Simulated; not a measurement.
The numbers below are computed, except where a source is named.
All-electron atom: Rf5+ in [Rn] 5f13 (the NIST ground configuration). Level of theory: scalar-relativistic Kohn-Sham, r2SCAN, spin-polarised, spherical densities, finite nucleus; open shells are filled with parallel spins first (spin-orbit coupling, left out, can overturn this in heavy ions); meta-GGA in the generalised Kohn-Sham scheme; Fermi nuclear charge, rms radius 5.95 fm (estimated from 0.836 A^(1/3) + 0.57 fm) (a radial shooting solver on a logarithmic mesh with Libxc functionals).

Normalised radial functions P(r) = r R(r), r in bohr:

r,6s down,5f up,5f down
0.001783,0.1400,0.0000,0.0000
0.002747,0.1596,0.0000,0.0000
0.004231,0.1635,0.0000,0.0000
0.006517,0.1345,0.0001,0.0001
0.01004,0.0529,0.0003,0.0003
0.01559,-0.0863,0.0016,0.0016
0.02401,-0.2185,0.0068,0.0068
0.03698,-0.1972,0.0269,0.0269
0.05696,0.0842,0.0920,0.0919
0.08774,0.3330,0.2546,0.2542
0.1352,-0.0221,0.5121,0.5113
0.2099,-0.4545,0.6124,0.6113
0.3232,0.2520,0.1205,0.1199
0.4979,0.5350,-0.7805,-0.7793
0.7669,-0.7077,-1.1510,-1.1485
1.181,-1.0879,-0.7754,-0.7763
1.834,-0.3995,-0.2817,-0.2851
2.825,-0.0402,-0.0483,-0.0498
4.352,-0.0007,-0.0025,-0.0027

6s down: eigenvalue -135.15 eV, 5 radial nodes at r = 0.0121, 0.0514, 0.133, 0.290, 0.614 bohr, <r> = 1.13 bohr, 90 % of the charge inside 1.59 bohr. 5f up: eigenvalue -76.273 eV, 1 radial node at r = 0.344 bohr, <r> = 0.902 bohr, 90 % of the charge inside 1.40 bohr. 5f down: eigenvalue -75.338 eV, 1 radial node at r = 0.344 bohr, <r> = 0.905 bohr, 90 % of the charge inside 1.40 bohr.

The run behind this took 0.27 s of wall time on one thread (processor not recorded).
